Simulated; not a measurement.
Results of a calculation; reference values are marked as such.
The samarium ion Sm4+, 58 electrons, occupied as [Xe] 4f4 (the NIST ground configuration).

Code: a radial shooting solver on a logarithmic mesh with Libxc functionals. Model: scalar-relativistic Kohn-Sham, PBE, spin-polarised, spherical densities, finite nucleus; open shells are filled with parallel spins first (spin-orbit coupling, left out, can overturn this in heavy ions); Fermi nuclear charge, rms radius 5.0819 fm.

Energy parts (hartree):
total: -10423.6048
kinetic: 11141.3171
electron-nucleus: -25265.4114
Hartree: 3934.0585
exchange-correlation: -233.5690

Orbitals (lengths in bohr, moments of r in powers of bohr; <r^-3> diverges for s and p1/2; r(90%) holds 90 % of the orbital's charge):
orbital  occ.  eigenvalue (hartree)  r(90%)   <1/r>      <r^4>  <r^-3>
1s down     1             -1717.060  0.0411   68.81  1.317e-06       -
1s up       1             -1717.060  0.0411   68.81  1.317e-06       -
2s up       1             -282.2102   0.150   15.93  0.0002121       -
2s down     1             -282.2093   0.150   15.93  0.0002121       -
2p up       3             -251.9604   0.139   14.95  0.0001573   10160
2p down     3             -251.9598   0.139   14.95  0.0001573   10160
3s up       1             -63.42309   0.374   5.826   0.008338       -
3s down     1             -63.36791   0.374   5.830   0.008317       -
3p up       3             -53.96512   0.379   5.491   0.008725    2099
3p down     3             -53.91024   0.379   5.496   0.008698    2103
3d up       5             -41.14731   0.360   5.211   0.007049   284.9
3d down     5             -41.10508   0.360   5.215   0.007017   285.4
4s up       1             -14.20625   0.828   2.456     0.2048       -
4s down     1             -14.07137   0.828   2.455     0.2049       -
4p up       3             -11.08422   0.886   2.264     0.2665   468.0
4p down     3             -10.95004   0.886   2.263     0.2669   467.5
4d up       5              -6.69850   0.993   1.996     0.4172   53.28
4d down     5              -6.56571   0.995   1.994     0.4210   53.15
5s up       1              -3.22954    1.91  0.9942      5.764       -
5s down     1              -3.16261    1.93  0.9816      6.000       -
5p up       3              -2.40745    2.18  0.8654      9.767   76.26
5p down     3              -2.35748    2.21  0.8524      10.24   73.19
4f up       4              -1.95628    1.40   1.509      1.747   7.446
4f down     0              -1.83517    1.44   1.491      1.975   7.294
5d up       0              -1.36454    2.93  0.6467      30.87   5.871
5d down     0              -1.33920    2.97  0.6348      32.73   5.569
6s up       0              -1.15067    4.07  0.4450      120.9       -
6s down     0              -1.13797    4.11  0.4412      125.2       -

The highest occupied level is 4f up at -53.233 eV. The electron density at the nucleus is 5.568e+05 e/bohr^3 (large components only). The spin density at the nucleus is 0.815 e/bohr^3 (1s 0.010, 2s -0.456, 3s -8.794, 4s 0.959, 5s 9.096). For comparison, the ionisation energy in NIST's Atomic Spectra Database is 62.7 eV (semi-empirical). In exact Kohn-Sham theory the highest level is minus the ionisation energy, but local and semilocal functionals leave it too shallow, through self-interaction and a potential that decays too fast; potentials with the right tail come closer. The density falls to 0.001 e/bohr^3 at r = 3.16 bohr. Spin moment in Bohr magnetons: 4.

Run time: the run behind this took 0.2 s of wall time on one thread (processor not recorded).
